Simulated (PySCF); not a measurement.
**U(90+) (uranium, charge +90) across methods**

1s2, closed-shell 1S. All numbers are calculated (PySCF 2.14, the non-relativistic Hamiltonian (point nucleus), in an even-tempered Gaussian basis (15 s from 330 bohr⁻², ratio 2.2; 7 p from 500 bohr⁻², ratio 2.4; 4 d from 1500 bohr⁻², ratio 2.4; 3 f from 2300 bohr⁻², ratio 2.4; 3 g from 3400 bohr⁻², ratio 2.4)).

| method | E (hartree) | mean ε 1s (eV) | Σ⟨r²⟩ (bohr²) | ⟨S²⟩ |
| --- | --- | --- | --- | --- |
| PBE0 | -8405.76 | -113160.0 | 0.0007155 | 0.000 |
| UHF | -8406.60728 | -113598.4 | 0.0007151 | 0.000 |
| r2SCANh | -8406.66 | -113135.1 | 0.0007153 | 0.000 |
| PBE | -8405.46 | -113013.5 | 0.0007157 | 0.000 |
| PBEsol | -8403.05 | -112982.9 | 0.0007158 | 0.000 |
| LDA | -8398.80 | -112936.8 | 0.0007162 | 0.000 |
| r2SCAN | -8406.66 | -113083.5 | 0.0007153 | 0.000 |

A non-relativistic calculation at this Z misses sizeable relativistic shifts.
